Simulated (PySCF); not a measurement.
Isomers of C2H7BO. All species are isolated molecules in the gas phase. One relaxed conformer stands for each flexible species; it need not be the lowest. Strings in code marks are SMILES.

Quantity: vertical ionisation energy (energy after one electron is removed minus that of the parent at the parent's geometry), in eV.

A: `CCBO` (C–C–B–O torsion 0°, C–B–O–H torsion 0°)
B: `CB(C)O` (C–B–O–H torsion 2°)
C: `B[C@@H](C)O`

Rank these by vertical ionisation energy (energy after one electron is removed minus that of the parent at the parent's geometry) (lowest first), as PBE-D3(BJ)/def2-TZVP // PBE0-D4/def2-TZVP (PySCF) gives it.

C (9.89 eV), A (10.25 eV), B (10.29 eV)
